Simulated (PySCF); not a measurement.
Gas-phase reaction: 3 GaH + 3 C4H6 (cyclic) ⇌ 3 GaH3 + 2 C6H6

Method: PySCF energies (xtb for GFN2) plus ideal-gas RRHO corrections (1 bar). † marks an energy on the PBE0/def2-TZVP geometry and frequencies; other levels use their own. MP2 freezes the core. 6-31G* has spherical d functions here. All species are closed-shell singlets. Ga: all electrons, no relativistic terms. GaH, GaH3: computed as isolated molecules; such fragments, hydroxides, amides, oligomers or adducts are transient or little studied in the gas. MP2 isn't extrapolated to the basis-set limit; its ΔH°(298 K) is -634.5 kJ in def2-SVP and -640.0 kJ in def2-TZVPP. The harmonic model lacks anharmonicity and excited electronic states, which grow with temperature; levels with a mode under 35 cm⁻¹ are left out.

ΔH° and ΔS° at 298 K: BLYP/def2-TZVP† -516 kJ, -193 J/K; GFN2-xTB -266 kJ, -188 J/K; HF/6-31G* -546 kJ, -194 J/K; MP2/def2-SVP† -634 kJ, -193 J/K; PBE0/def2-SVP† -554 kJ, -193 J/K.

With the heat capacities included, give log10 K (1 bar) at 500, 1200, 1400, 2000, 2500 K from BLYP/def2-TZVP†, GFN2-xTB, HF/6-31G*, MP2/def2-SVP†, PBE0/def2-SVP†.


| T (K) | BLYP/def2-TZVP† | GFN2-xTB | HF/6-31G* | MP2/def2-SVP† | PBE0/def2-SVP† |
|---|---|---|---|---|---|
| 500 | 43.9 | 18.1 | 46.9 | 56.3 | 47.9 |
| 1200 | 13.0 | 2.6 | 14.3 | 18.1 | 14.6 |
| 1400 | 9.9 | 1.1 | 11.0 | 14.3 | 11.3 |
| 2000 | 4.4 | -1.5 | 5.2 | 7.5 | 5.4 |
| 2500 | 1.8 | -2.7 | 2.6 | 4.3 | 2.6 |
